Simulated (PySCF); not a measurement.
Which level of theory gave which numbers?

Species: Cu(IH)(SiH3), C3H7CuN2Si (singlet state).
Bonds: Cu1–C2, Cu1–Si11, C2–N3, C2–N6, N3–C4, C4–C5, C5–N6. Hydrogens: H7 on N3; H8 on C4; H9 on C5; H10 on N6; H12, H13, H14 on Si11.

The closed-shell ground state was solved 3 times with PySCF (density fitting, gas phase), always in the pcSseg-1 (pcSseg-2 on Cu) basis (217 functions), with these functionals: B3LYP, PBE and PBE0. Isolated species at its PBE0-D3(BJ)/def2-SVP geometry, gas phase.

```csv
row,total energy (Eh),HOMO (eV),LUMO (eV),dipole (D)
P,-2158.1407,-5.40,-0.76,10.92
Q,-2157.4257,-5.58,-0.56,11.03
R,-2157.4073,-4.66,-1.51,10.50
```

Question: Which functional belongs to which row?

Answer: P = B3LYP, Q = PBE0, R = PBE. By rising HOMO–LUMO gap: PBE (GGA) 3.15 eV; B3LYP (global hybrid, 20 % exact exchange) 4.64 eV; PBE0 (global hybrid, 25 % exact exchange) 5.02 eV. Total energies of different functionals aren't bounds to one another; each is stationary for its own functional.

Time and hardware: 3 timed runs behind this (inputs of 14 atoms) took 73 s to 2.4 min of wall time each, on one thread of Intel Xeon at 2.5 GHz. The hosts were shared with other jobs, which can slow a run.
